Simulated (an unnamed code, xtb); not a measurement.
C6H5Br: which of two isomers lies lower

We compare X, `C=C1C=C(Br)C1=C`, a singlet, with Y, `BrC=C1C=CC=C1`, a singlet. Both are isolated molecules in the gas phase, relaxed with PBE0-D3(BJ)/def2-SVP.

Q: Estimate E(Y) − E(X) at the level CCSD(T)/def2-SVP + ΔMP2/def2-TZVPP.

A: Calculated at CCSD(T)/def2-SVP + ΔMP2/def2-TZVPP: E(Y) − E(X) = −28.7 kcal/mol, so structure Y lies lower.

The same difference at several levels:

```
                             level              geometry  E(Y) − E(X) (kcal/mol)  departure from the last row (kcal/mol)  job, with rough time for the two
                          GFN2-xTB              GFN2-xTB                     −27.0                                    +1.7                      optimisation
                         HF/STO-3G              GFN2-xTB                     −34.0                                    −5.3              single point, 0.46 s
                r2SCAN-D4/def2-SVP              GFN2-xTB                     −29.4                                    −0.7               single point, 4.6 s
              PBE0-D3(BJ)/def2-SVP  PBE0-D3(BJ)/def2-SVP                     −29.0                                    −0.3                optimisation, 29 s
                       HF/def2-SVP  PBE0-D3(BJ)/def2-SVP                     −28.9                                    −0.2           part of the CCSD(T) run
                      MP2/def2-SVP  PBE0-D3(BJ)/def2-SVP                     −30.7                                    −2.0           part of the CCSD(T) run
                  CCSD(T)/def2-SVP  PBE0-D3(BJ)/def2-SVP                     −29.0                                    −0.3                      single point
CCSD(T)/def2-SVP + ΔMP2/def2-TZVPP  PBE0-D3(BJ)/def2-SVP                     −28.7                                                        single point, 94 s
```

As drawn, both hold the same kinds of bond in the same numbers. Structure X has a 4-membered ring, Y a 5-membered ring.

The levels shown agree on the order. The largest departure from CCSD(T)/def2-SVP + ΔMP2/def2-TZVPP is that of HF/STO-3G, 5.3 kcal/mol. The last row adds to CCSD(T) the change of the MP2 difference between the two basis sets, here +0.3 kcal/mol.

With thermal terms from frequencies at re-optimised GFN2-xTB minima (ideal gas, soft modes damped towards free rotors, one conformer each, 298.15 K, 1 atm): the zero-point term adds +1.2 kcal/mol; ΔH is −28.0 and ΔG −27.2 kcal/mol.

The correlated steps freeze 15 core orbitals; the filled d shell of Br is correlated, in a basis made for valence electrons. Programs: unnamed code, xtb 6.7.1; the last row on 4 threads of Arm Neoverse V1 on a shared host.

Wall times with 12 atoms in the input: unnamed code (10 runs), 0.22 to 37 s each. They ran on 4 threads of Arm Neoverse V1. The times give a sense of scale. The machines were shared with other jobs. The unnamed code was a development build.
